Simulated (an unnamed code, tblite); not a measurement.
Removing and adding an electron: the cluster Si3C5. The state is a singlet with charge 0. Geometry: PBE-D4/def2-SVP. The unnamed code, gas phase; energy differences of separate SCF runs; the oxidised species was run as a doublet alone; the reduced species was run as a doublet alone.

```xyz
8

Si   -1.279   -1.536   -1.658
Si    1.996   -1.659   -0.060
Si   -0.557    2.483    1.335
C     0.212   -0.946   -0.508
C    -1.017   -0.133   -0.608
C     0.409    0.978    0.848
C    -0.859    1.026    0.230
C     1.095   -0.213    0.422
```

The xTB rows come from tblite. Correlated methods freeze 20 core orbitals. The rows differ in basis, and correlated rows in double-zeta sets carry the largest basis error. In CCSD on the charge 1 doublet the largest single amplitude is 0.19, so its Hartree–Fock determinant may place the open shell otherwise than the density functionals do. The structure comes from a short search, and lower isomers may exist.

```tsv
level	−HOMO (eV)	vertical IE (eV)	−LUMO (eV)	vertical EA (eV)	HOMO–LUMO gap (eV)	IE − EA (eV)	remarks
GFN2-xTB	6.98	9.93	5.28	2.62	1.69	7.30	–
r2SCAN-D4/def2-TZVP	5.21	7.44	3.06	–	2.14	–	–
r2SCAN-D4/def2-TZVPD	5.22	–	3.07	1.26	2.14	–	HOMO above zero (-1 doublet)
PBE0-D4/def2-TZVP	6.05	7.64	2.36	–	3.69	–	–
MP2/def2-SVP	–	7.75	–	–	–	–	spin-contaminated (⟨S²⟩ 0.83) (+1 doublet)
CCSD/def2-SVP	–	7.73	–	–	–	–	spin-contaminated (⟨S²⟩ 0.83) (+1 doublet)
```

Task: Estimate the rows for GFN1-xTB, HF/def2-SVP, PBE-D4/def2-TZVP, PBE-D4/def2-TZVPD, PBE0-D4/def2-TZVPD, CCSD(T)/def2-SVP.

Result: 
```csv
level,−HOMO (eV),vertical IE (eV),−LUMO (eV),vertical EA (eV),HOMO–LUMO gap (eV),IE − EA (eV),remarks
GFN1-xTB,8.57,10.84,6.53,4.78,2.04,6.06,–
HF/def2-SVP,–,7.44,–,–,–,–,spin-contaminated (⟨S²⟩ 0.83) (+1 doublet)
PBE-D4/def2-TZVP,5.03,7.38,3.15,–,1.87,–,–
PBE-D4/def2-TZVPD,5.05,–,3.17,1.26,1.88,–,HOMO above zero (-1 doublet)
PBE0-D4/def2-TZVPD,6.07,–,2.38,1.06,3.69,–,HOMO above zero (-1 doublet)
CCSD(T)/def2-SVP,–,7.61,–,–,–,–,spin-contaminated (⟨S²⟩ 0.83) (+1 doublet)
```

Relaxing the oxidised species (PBE-D4/def2-SVP) changes its energy by -0.17 eV at PBE-D4/def2-TZVP, so the adiabatic ionisation energy to this nearest minimum is 7.21 eV. At PBE0-D4/def2-TZVP it is 7.44 eV.  Relaxing the reduced species (PBE-D4/def2-SVPD) changes its energy by -0.01 eV at PBE-D4/def2-TZVPD, so the adiabatic electron affinity to this nearest minimum is 1.27 eV. At PBE0-D4/def2-TZVPD that geometry lies 0.01 eV above the vertical one, so it gives no adiabatic value. The highest occupied level of the relaxed charge -1 doublet lies above zero (up to 0.63 eV). By energy differences its removal costs 1.27 eV (each at its own geometry, to the charge 0 singlet, at PBE-D4/def2-TZVPD); the vertical value is larger still, so the positive level points to self-interaction error.     A HOMO above zero means that the electron is unbound at that level or that self-interaction error raises the level; the energy of removing that electron tells which. Raw xTB energy differences between charge states are shifted by several eV; the methods need an empirical correction for them.

Run times (inputs of 8 atoms, wall time) on Arm Neoverse V1, for example: PBE-D4/def2-TZVP single point in the unnamed code (3 runs), 3.3 to 7 s each on 4 threads; PBE0-D4/def2-TZVP single point in the unnamed code (2 runs), 10 to 15 s each on 4 threads; r2SCAN-D4/def2-TZVP single point in the unnamed code (2 runs), 7.5 to 18 s each on 4 threads; CCSD(T)/def2-SVP single point in the unnamed code (2 runs), 8.5 to 38 s each on 4 threads; PBE0-D4/def2-TZVPD single point in the unnamed code (2 runs), 8.5 to 52 s each on 4 threads. The times give a sense of scale, and aren't a controlled comparison. The hosts were shared, and the unnamed code was a development build.
